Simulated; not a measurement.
`C[SiH2]B(N)Cl`. Total charge 0; spin multiplicity 1.

Z-matrix (Å, degrees):
```
C
Si 1 1.876
H 1 1.092 2 110.0
H 1 1.092 2 110.9 3 119.4
H 1 1.092 2 111.2 3 -120.1
B 2 2.019 1 111.6 3 -56.8
H 2 1.496 1 110.1 3 -179.0
H 2 1.492 1 109.6 3 63.8
Cl 6 1.782 2 118.5 1 49.1
N 6 1.385 2 123.9 1 -130.9
H 10 1.006 6 122.2 2 0.4
H 10 1.008 6 123.2 2 -179.3
```

Question: What are the harmonic wavenumbers in cm⁻¹ at PBE0-D4/def2-TZVP (finite differences of forces, unscaled)? (Best estimate.)

Answer: the program gave: 42, 103, 149, 204, 283, 386, 471, 492, 579, 628, 649, 687, 731, 762, 886, 889, 939, 1073, 1274, 1359, 1452, 1453, 1627, 2174, 2193, 3054, 3139, 3142, 3598, 3705.

Question: Is this a minimum?

Answer: Yes, all 30 modes are real.

Question: Give the ideal-gas thermochemistry at 298.15 K and 1 bar (rigid rotor, harmonic oscillator; point group C1, symmetry number 1).

Answer: Zero-point energy 228.0 kJ/mol; H(298) − E = 251.1 kJ/mol; entropy 367.2 J/(mol·K), of which translation 167.2, rotation 116.5, vibration 83.5; G(298) − E = 141.6 kJ/mol. Modes under 100 cm⁻¹ are hindered rotations or soft bends, so the harmonic entropy is rough.

Wall-clock times of runs on this molecule (12 atoms): PBE0-D4/def2-TZVP relaxation, 29 s; PBE0-D4/def2-TZVP vibrational analysis, 2.4 min. They ran on 4 threads of Intel Xeon at 2.8 GHz. The hosts were shared with other jobs. The program was a development build.
